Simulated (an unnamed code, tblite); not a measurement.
Cost and result up the ladder for Ga₁₂P₁₁H₃₂⁻, a nanocrystal cut from zinc blende GaP (hydrogen-capped) (55 atoms). The state is a singlet with charge -1. Geometry: PBE-D4/def2-SVP.

```xyz
55

P     3.439    0.048   -2.879
P     1.152    4.000    1.425
P    -2.734    2.636    0.611
P    -0.011   -1.194   -3.867
P    -2.945    0.110   -2.178
P     0.393    1.538   -1.221
P     2.795   -0.673    0.777
P    -0.230    0.623    2.538
P    -0.531   -2.155   -0.286
P    -3.597   -0.756    1.404
P    -0.771   -2.999    3.391
Ga    1.965    3.270   -0.738
Ga    1.157    0.781   -3.338
Ga    4.577   -0.677   -0.858
Ga   -1.844    2.140   -1.604
Ga    0.940    2.546    3.362
Ga   -2.506    1.115    2.480
Ga   -2.309   -0.689   -4.385
Ga    0.655   -2.861   -2.260
Ga   -2.799   -1.742   -0.686
Ga    0.475   -0.159    0.417
Ga    0.217   -0.968    4.278
Ga   -0.187   -3.966    1.234
H     3.732   -0.935   -3.875
H     4.263    1.093   -3.407
H     1.921    5.134    1.849
H    -0.077    4.703    1.209
H    -4.113    3.006    0.476
H    -2.246    3.908    1.050
H     0.567   -1.578   -5.123
H    -4.341    0.432   -2.268
H     3.194    0.148    1.878
H     2.778   -1.939    1.441
H    -4.982   -0.415    1.261
H    -3.764   -1.769    2.401
H    -2.195   -2.913    3.513
H    -0.584   -4.018    4.383
H     1.850    4.477   -1.756
H     3.354    2.554   -0.446
H     1.236    1.931   -4.424
H     5.578    0.483   -0.462
H     5.030   -2.174   -1.083
H    -2.166    3.361   -2.552
H     0.043    3.307    4.428
H     2.442    2.140    3.677
H    -3.299    1.614    3.750
H    -2.366    0.534   -5.397
H    -3.125   -2.022   -4.652
H     0.178   -4.308   -2.703
H     2.198   -2.578   -1.951
H    -3.769   -2.932   -1.057
H     1.774   -1.272    4.302
H    -0.574   -0.565    5.594
H     1.372   -4.236    1.376
H    -1.214   -5.140    0.949
```

The unnamed code on 11 threads of AMD EPYC 7R13 on a shared host and a whole NVIDIA H100 80GB HBM3; xTB runs through tblite. Times are rough, summed over both states, and most runs start from the orbitals of an earlier one. PBE0-D4/def2-TZVP serves as the yardstick here, not as an exact answer. The other state is a doublet.

The xTB rows come from tblite. Single mean-field runs in def2-TZVP are fitted with def2-universal-jkfit. HOMO above LUMO, or a gap near zero within one spin, warns that the state may not be the lowest or that an electron is smeared out.

Raw xTB energies of ions are shifted by several eV.

```
                          level  functions  wall time
                       GFN2-xTB        239          -
                       GFN1-xTB        271          -
 PBE-D4/def2-TZVP (with forces)       1175       26 s
                   HF/def2-TZVP       1175       50 s
PBE0-D4/def2-TZVP (with forces)       1175       66 s
```

Q: Estimate what each level gives for the vertical IE (eV).

A: 
```tsv
level	vertical IE (eV)	difference from PBE0-D4/def2-TZVP (eV)	remarks
GFN2-xTB	10.04	4.68	–
GFN1-xTB	9.10	3.75	–
PBE-D4/def2-TZVP (with forces)	4.87	-0.48	gap within one spin near zero (doublet)
HF/def2-TZVP	5.16	-0.20	–
PBE0-D4/def2-TZVP (with forces)	5.35	0.00	–
```
